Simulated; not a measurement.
`C[Se]BCl` + `C#N` → `N#CBCl` + `C[SeH]` at 298.15 K and 1 bar (formal exchange of groups at a B–Se bond).

Calculated with an electronic-structure code (gas phase, PBE0-D4/def2-TZVP geometries, no zero-point term in ΔE). CCSD(T)/CBS adds triple-zeta CCSD(T) − MP2 to the extrapolated MP2 energy (def2 sets, frozen cores). This one scheme is used for every species. For Se outer-core shells are correlated without core-valence functions, which leaves a few kJ/mol of doubt a bond. Scalar relativity is left out up to krypton. One conformer a species, not always the lowest.

```csv
species,CCSD(T)/CBS energy (Eh),H − E (kJ/mol),S (J/(mol·K))
`C[Se]BCl`,-2925.79549,154.5,337.2
`C#N`,-93.32098,52.4,201.2
`N#CBCl`,-577.94276,71.7,287.2
`C[SeH]`,-2441.15625,129.5,267.5
```

H − E and S are ideal-gas, rigid-rotor, harmonic terms from PBE0-D4/def2-TZVP, for one conformer and one mirror image of each species. 1 Eh = 2625.50 kJ/mol, R = 8.31446 J/(mol·K).

**Question.** By hand: ΔE, ΔH, ΔS and ΔG.

**Answer.** ΔE = (-577.94276) + (-2441.15625) − (-2925.79549) − (-93.32098) = 0.01746 Eh = 45.8 kJ/mol. Δ(H − E) = 71.7 + 129.5 − 154.5 − 52.4 = -5.7, so ΔH = 40.1 kJ/mol. ΔS = 287.2 + 267.5 − 337.2 − 201.2 = 16.3 J/(mol·K). ΔG = 40.1 − 298.15 × (16.3)/1000 = 35.2 kJ/mol.

**Question.** By hand: the equilibrium constant, and the temperature at which ΔG would vanish if ΔH and ΔS stayed fixed.

**Answer.** log₁₀ K = −ΔG/(RT ln 10) = -6.2. ΔG = 0 at ΔH/ΔS = 2460 K, though so small a ΔS makes that figure unsure.

ΔH outweighs TΔS. A doubt of 5 kJ/mol in ΔE shifts log₁₀ K by 0.9 here. Other conformers and mirror images would add mixing entropy, several J/(mol·K) or more a flexible species. These are equilibria of isolated gas molecules and say nothing of rates. Largest T1 diagnostic: 0.014 (customary marks: 0.02 for closed shells, 0.045 for open ones).

Wall-clock times of runs on species here (3 to 8 atoms): PBE0-D4/def2-TZVP relaxation (4 runs), 1.3 to 76 s each; PBE0-D4/def2-TZVP vibrational analysis (4 runs), 3.6 to 91 s each. They ran on 2 to 4 threads of Arm Neoverse V1 (where recorded). Some hosts were shared, so the times are rough. The program was a development build.
